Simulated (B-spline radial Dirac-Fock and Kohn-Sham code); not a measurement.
## Radiative decay of the L1 hole in Mt

System: neutral meitnerium in the configuration [Rn] 5f14 6d7 7s2 (predicted ground configuration).

Input of the calculation (task.json; shells as n, l, electrons):

```json
{"items": [{
  "Z": 109,
  "q": 0,
  "cfg": [[1, 0, 2], [2, 0, 2], [2, 1, 6], [3, 0, 2], [3, 1, 6], [3, 2, 10], [4, 0, 2], [4, 1, 6], [4, 2, 10], [4, 3, 14], [5, 0, 2], [5, 1, 6], [5, 2, 10], [5, 3, 14], [6, 0, 2], [6, 1, 6], [6, 2, 7], [7, 0, 2]],
  "A": 277,
  "rrms": 6.0196,
  "do": ["binding", "quiet", "decay"],
  "holes": ["K", "L1", "L2", "L3", "M1", "M2", "M3", "M4", "M5", "N1", "N2", "N3", "N4", "N5", "N6", "N7"]
}]}
```

Launch: `python xray_run.py task.json out`

Model: a relativistic independent-particle model: LDA orbitals of the hole state, radiative multipoles to third order, Auger rates from the Coulomb interaction with a continuum orbital, Dirac-Fock energies. Program: a radial finite-basis atomic code.

```
 line  multipole  energy (eV)  width (meV)  share (%)
L1-L3         E1      10241.2          910       14.8
  Lβ4         E1      26683.6         2320       37.6
  Lβ3         E1      28902.8         1060       17.2
L1-M4         E2      29659.9          152       2.47
L1-M5         E2      30048.8          223       3.61
  Lγ2         E1      33284.5          650       10.6
  Lγ3         E1      33914.1          391       6.34
L1-N4         E2      34282.5         30.1      0.488
L1-N5         E2      34387.3         48.6      0.788
L1-N6         E3      34872.5        0.865     0.0140
L1-N7         E3      34902.2         1.02     0.0166
L1-O2         E1      35187.6          185       3.00
  Lγ4         E1      35360.7          116       1.88
L1-O4         E2            –         6.85      0.111
L1-O5         E2      35540.9         11.2      0.182
L1-P2         E1      35696.4         38.5      0.625
L1-P3         E1      35730.7         21.5      0.348
L1-P5         E2      35774.1        0.770     0.0125
```

The listed lines hold 100.0 % of the radiative rate. A dash stands for an energy that rests on an unreliable hole state. The radiative width is 6.16 eV in the length form and 6.23 eV in the velocity form; the two differ because the transition energies are not eigenvalue differences of the potential that gave the orbitals.
